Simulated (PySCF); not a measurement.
# Correlation energy of Po⁺ (polonium, charge +1)

[Xe] 4f14 5d10 6s2 6p3, high-spin 4S determinant. Calculation: PySCF 2.14, in aug-cc-pVDZ-PP with ECP60MDF (5s4p3d, 32 functions); a scalar-relativistic core potential. Frozen: 5s2 5p6 5d10; 5 electrons correlated.

MP2 pair energies summed by pair of shells (mhartree):

| pair | energy | share (%) |
| --- | --- | --- |
| 6s-6p | -24.68 | 65.1 |
| 6p-6p | -8.99 | 23.7 |
| 6s-6s | -4.25 | 11.2 |

Total MP2 correlation energy: -37.92 mhartree.

Same-spin part -10.94 and opposite-spin part -26.99 mhartree; SCS-MP2 scales them by 1/3 and 6/5 to -36.03 mhartree.

```
  level  correlation energy (mhartree)
   CCSD                         -47.54
    (T)                          -0.44
CCSD(T)                         -47.98
```

Diagnostics: T1 = 0.0040, D1 = 0.0073, largest double amplitude 0.036.

Spin-orbit coupling is strong in this species (close to jj coupling), so the high-spin LS determinant is a model state, not a physical level.

Cost of the coupled-cluster step: 0.11 s of wall time on 1 thread of AMD EPYC 9R45 96-Core Processor (shared host), for 5 correlated electrons.

Iterations:

```
CC2 = 0
CCSD nocc = (np.int64(4), np.int64(1)), nmo = (23, 23)
frozen orbitals [[0, 1, 2, 3, 4, 5, 6, 7, 8], [0, 1, 2, 3, 4, 5, 6, 7, 8]]
max_cycle = 100
direct = 0
conv_tol = 1e-08
conv_tol_normt = 1e-06
diis_space = 8
diis_start_cycle = 0
Init t2, MP2 energy = -0.0379235267735677
Init E_corr(UCCSD) = -0.0379235267923459
cycle = 1  E_corr(UCCSD) = -0.0454396851207168  dE = -0.00751615833  norm(t1,t2) = 0.0318337
cycle = 2  E_corr(UCCSD) = -0.0470291208040703  dE = -0.00158943568  norm(t1,t2) = 0.00818501
cycle = 3  E_corr(UCCSD) = -0.0475514573152745  dE = -0.000522336511  norm(t1,t2) = 0.00250497
cycle = 4  E_corr(UCCSD) = -0.0475416855048635  dE = 9.77181041e-06  norm(t1,t2) = 0.000297987
cycle = 5  E_corr(UCCSD) = -0.0475422972211024  dE = -6.11716239e-07  norm(t1,t2) = 3.11001e-05
cycle = 6  E_corr(UCCSD) = -0.047542110586775  dE = 1.86634327e-07  norm(t1,t2) = 3.8583e-06
cycle = 7  E_corr(UCCSD) = -0.047542180818687  dE = -7.0231912e-08  norm(t1,t2) = 8.19725e-07
cycle = 8  E_corr(UCCSD) = -0.0475421569855035  dE = 2.38331835e-08  norm(t1,t2) = 1.26726e-07
cycle = 9  E_corr(UCCSD) = -0.0475421589191683  dE = -1.93366481e-09  norm(t1,t2) = 2.3109e-08
UCCSD converged
E(UCCSD) = -236.501714965847  E_corr = -0.04754215891916827
UCCSD(T) correction = -0.000442242456866851
```

Spin-orbit coupling is strong in this species, so the high-spin LS determinant is a model state.
